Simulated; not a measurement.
Gas-phase electronic energies from the program, PBE0-D4/def2-TZVP geometries. CCSD(T)/CBS is the MP2 limit (def2-TZVPP, def2-QZVPP) plus CCSD(T) − MP2 in def2-TZVPP, frozen cores. DFT in def2-TZVPP. B3LYP here is the variant with VWN-RPA as its local correlation; programs differ in this. For Ge outer-core shells are correlated without core-valence functions, which leaves a few kJ/mol of doubt a bond. Scalar relativity is left out up to krypton.

`C[B](C)[AlH2]` + `[OH][GeH]` → `C[O][GeH]` + `C[BH][AlH2]`  (substitution at a C–B bond)

Task: Is it downhill or uphill in electronic energy at CCSD(T)/CBS, and by how much? (Best estimate.)

Result: The calculation gave: Uphill: ΔE = +23.5 kcal/mol.

Task: What do these levels give: PBE-D4, BLYP, B3LYP, BHLYP, MP2/def2-QZVPP, CCSD/CBS(def2)? (Estimate.)

Result: Computed: PBE-D4 23.2, BLYP 20.7, B3LYP 21.3, BHLYP 21.2, MP2/def2-QZVPP 24.8, CCSD/CBS(def2) 23.3 kcal/mol.

Largest T1 diagnostic among the species: 0.016.

In def2-TZVPP, CCSD(T) changes the Hartree–Fock value by +3.5 kcal/mol (the triples alone add +0.3 kcal/mol) and MP2 changes it by +5.1 kcal/mol. At CCSD(T), def2-SVP lies −3.1 kcal/mol from the extrapolated value and def2-TZVPP −0.7 kcal/mol. Leaving LDA and LC-ωPBE aside and taking each functional with its dispersion term where it has one, the values, not all of them listed here, spread over 2.8 kcal/mol, from BLYP-D4 to r2SCAN0-D4. LDA lies +0.8 kcal/mol from PBE without D4.

Wall times of runs on species here (4 to 12 atoms): LC-wPBE/def2-TZVPP single point (3 runs), 0.96 to 4.2 s each; PBE0-D4/def2-TZVPP single point (4 runs), 1 to 4.4 s each; PBE0-D4/def2-TZVP relaxation (4 runs), 6 to 46 s each; PBE0-D4/def2-TZVP vibrational analysis (4 runs), 14 s to 3.7 min each. They ran on 2 threads of various AMD EPYC and Arm Neoverse processors (where recorded). Some hosts were shared with other jobs. The program was a development build.
